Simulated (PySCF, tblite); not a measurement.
Isomers of C3H12N2OSi, one GFN2-xTB conformer each. Single-point energies are computed at PBE0/pcSseg-1 (PySCF, gas phase, no added dispersion term), electronic only.

```
         SMILES  GFN2-xTB relative energy (kcal/mol)
CNC[Si@@H](N)OC                                 25.2
CCN[Si@@H](N)OC                                  0.1
 CCO[Si@H](N)NC                                  1.3
 CCO[Si](C)(N)N                                  8.0
C[Si@@H](O)NCCN                                 19.2
  CCCO[SiH](N)N                                  0.0
 CC[Si](N)(N)OC                                 12.2
```

Conformers: `[CH3:1][NH:2][CH2:3][Si@@H:4]([NH2:5])[O:6][CH3:7]` with C1–N2–C3–Si4 65°, N2–C3–Si4–N5 39°, C3–Si4–N5–H -62° and 78°, C3–Si4–O6–C7 178°; `[CH3:1][CH2:2][NH:3][Si@@H:4]([NH2:5])[O:6][CH3:7]` with C1–C2–N3–Si4 -83°, C2–N3–Si4–N5 -167°, N3–Si4–N5–H 64° and -70°, N3–Si4–O6–C7 -174°; `[CH3:1][CH2:2][O:3][Si@H:4]([NH2:5])[NH:6][CH3:7]` with C1–C2–O3–Si4 -179°, C2–O3–Si4–N5 49°, O3–Si4–N5–H -174° and 50°, O3–Si4–N6–C7 -179°; `[CH3:1][CH2:2][O:3][Si:4]([CH3:5])([NH2:6])[NH2:7]` with C1–C2–O3–Si4 88°, C2–O3–Si4–C5 -162°, O3–Si4–N6–H 68° and -159°, O3–Si4–N7–H 179° and 44°; `[CH3:1][Si@@H:2]([OH:3])[NH:4][CH2:5][CH2:6][NH2:7]` with C1–Si2–O3–H 176°, C1–Si2–N4–C5 69°, Si2–N4–C5–C6 -82°, N4–C5–C6–N7 176°, C5–C6–N7–H -179° and 62°; `[CH3:1][CH2:2][CH2:3][O:4][SiH:5]([NH2:6])[NH2:7]` with C1–C2–C3–O4 -65°, C2–C3–O4–Si5 162°, C3–O4–Si5–N6 68°, O4–Si5–N6–H 171° and -53°, O4–Si5–N7–H -21° and -155°; `[CH3:1][CH2:2][Si:3]([NH2:4])([NH2:5])[O:6][CH3:7]` with C1–C2–Si3–N4 -176°, C2–Si3–N4–H 170° and -57°, C2–Si3–N5–H 178° and -50°, C2–Si3–O6–C7 -60°.

Question: What does PBE0/pcSseg-1 give for the same structures?

Answer: 
```csv
SMILES,PBE0/pcSseg-1 E (Eh),PBE0/pcSseg-1 (kcal/mol),GFN2-xTB (kcal/mol),point group
CCO[Si](C)(N)N,-595.35348,0.0,8.0,C1
CC[Si](N)(N)OC,-595.34626,4.5,12.2,C1
CCCO[SiH](N)N,-595.33196,13.5,0.0,C1
CCN[Si@@H](N)OC,-595.32136,20.2,0.1,C1
CCO[Si@H](N)NC,-595.32041,20.8,1.3,C1
C[Si@@H](O)NCCN,-595.30873,28.1,19.2,C1
CNC[Si@@H](N)OC,-595.27995,46.1,25.2,C1
```

GFN2-xTB puts CCCO[SiH](N)N lowest instead; measured from each level's own lowest isomer, the values differ by up to 20.9 kcal/mol (CNC[Si@@H](N)OC: 25.2 against 46.1). Neighbours under 2.5 kcal/mol apart (CCN[Si@@H](N)OC and CCO[Si@H](N)NC) can change places with a better method, another conformer or zero-point energy.

Question: Which frontier levels, dipoles and rotational constants go with these structures?

Answer: 
```csv
SMILES,"HOMO (eV, PBE0/pcSseg-1)",LUMO (eV),dipole (D),"A, B, C (MHz)"
CCO[Si](C)(N)N,-7.07,1.02,1.89,"2949, 1407, 1367"
CC[Si](N)(N)OC,-7.13,1.11,0.62,"2196, 1809, 1430"
CCCO[SiH](N)N,-7.16,1.22,1.84,"4092, 1098, 930.4"
CCN[Si@@H](N)OC,-6.54,1.40,1.13,"3227, 1324, 1051"
CCO[Si@H](N)NC,-6.49,1.06,1.95,"4083, 1099, 962.7"
C[Si@@H](O)NCCN,-6.62,1.21,2.43,"4322, 994.9, 864.8"
CNC[Si@@H](N)OC,-5.82,0.81,1.90,"4522, 1116, 997.9"
```

Question: What happens when harmonic zero-point energies from GFN2-xTB frequencies are added?

Answer: 
```tsv
SMILES	ZPE (kcal/mol)	electronic (kcal/mol)	with ZPE (kcal/mol)
CCO[Si](C)(N)N	99.1	0.0	0.0
CC[Si](N)(N)OC	99.3	4.5	4.7
CCCO[SiH](N)N	98.5	13.5	12.8
CCN[Si@@H](N)OC	98.7	20.2	19.7
CCO[Si@H](N)NC	98.1	20.8	19.8
C[Si@@H](O)NCCN	98.5	28.1	27.4
CNC[Si@@H](N)OC	98.2	46.1	45.2
```

The zero-point energies span 1.2 kcal/mol. The order is unchanged.

Question: As an exercise, what shares would exp(−E/RT) give at 1000 K from these electronic energies alone (no entropy, no degeneracies)?

Answer: RT = 1.987 kcal/mol: CCO[Si](C)(N)N 90.6 %, CC[Si](N)(N)OC 9.3 %, CCCO[SiH](N)N 0.1 %, CCN[Si@@H](N)OC under 0.1 %, CCO[Si@H](N)NC under 0.1 %, C[Si@@H](O)NCCN under 0.1 %, CNC[Si@@H](N)OC under 0.1 %.

Wall time of the runs with 19 atoms in the input: PBE0/pcSseg-1 NMR shielding in PySCF (7 runs), 29 to 48 s each. They ran on one thread of various Arm Neoverse and Intel Xeon processors. Each time covers all that its run computed. The hosts were shared with other jobs.
